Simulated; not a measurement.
All-electron atom: Zn16+ in [Ne] 3s2 3p2.

Method: scalar-relativistic Kohn-Sham, RPBE, spin-polarised, spherical densities, point nucleus; open shells are filled with parallel spins first; computed with a radial shooting solver on a logarithmic mesh with Libxc functionals.

Energy parts (hartree):
| part | energy |
|---|---|
| total | -1665.45282 |
| kinetic | 1694.68352 |
| electron-nucleus | -3683.31304 |
| Hartree | 377.10366 |
| exchange-correlation | -53.92696 |

Orbitals (lengths in bohr, moments of r in powers of bohr; r(max) is where P^2 peaks):
| orbital | occ. | eigenvalue (hartree) | <r^4> | <r^2> | <1/r> | r(max) |
|---|---|---|---|---|---|---|
| 1s up | 1 | -371.7403 | 0.00002980 | 0.003404 | 30.23 | 0.03291 |
| 1s down | 1 | -371.6706 | 0.00002979 | 0.003403 | 30.23 | 0.03290 |
| 2s up | 1 | -63.61721 | 0.005972 | 0.05899 | 6.653 | 0.1884 |
| 2s down | 1 | -63.56402 | 0.005934 | 0.05887 | 6.655 | 0.1885 |
| 2p up | 3 | -58.08659 | 0.004363 | 0.04687 | 6.519 | 0.1513 |
| 2p down | 3 | -58.00546 | 0.004340 | 0.04681 | 6.518 | 0.1515 |
| 3s up | 1 | -22.21983 | 0.2087 | 0.3768 | 2.518 | 0.5370 |
| 3s down | 1 | -21.88393 | 0.2127 | 0.3798 | 2.509 | 0.5373 |
| 3p up | 2 | -20.48356 | 0.2097 | 0.3710 | 2.433 | 0.5246 |
| 3p down | 0 | -20.15247 | 0.2142 | 0.3742 | 2.427 | 0.5248 |
| 3d up | 0 | -17.96453 | 0.1672 | 0.3155 | 2.277 | 0.4408 |
| 3d down | 0 | -17.68288 | 0.1690 | 0.3159 | 2.284 | 0.4363 |
| 4s up | 0 | -11.00945 | 2.711 | 1.406 | 1.287 | 1.116 |
| 4s down | 0 | -10.89491 | 2.763 | 1.418 | 1.285 | 1.119 |
| 4p up | 0 | -10.33017 | 2.925 | 1.451 | 1.250 | 1.131 |
| 4p down | 0 | -10.21905 | 2.988 | 1.464 | 1.248 | 1.135 |
| 4f up | 0 | -8.82422 | 1.921 | 1.134 | 1.126 | 0.8898 |
| 4f down | 0 | -8.65783 | 2.053 | 1.173 | 1.107 | 0.9125 |

The highest occupied level is 3p up at -557.39 eV. The density falls to 0.001 e/bohr^3 at r = 1.43 bohr. For comparison, the ionisation energy in NIST's Atomic Spectra Database is 578 eV (semi-empirical). In exact Kohn-Sham theory the highest level is minus the ionisation energy, but local and semilocal functionals leave it too shallow, through self-interaction and a potential that decays too fast; potentials with the right tail come closer. Spin moment in Bohr magnetons: 2. Summed over all electrons, <r^2> = 1.904 bohr^2, which gives a Langevin (diamagnetic) susceptibility term of -1.51 x 10^-6 cm^3/mol.

Cost: the run behind this took 0.1 s (wall time) on one thread (processor not recorded).
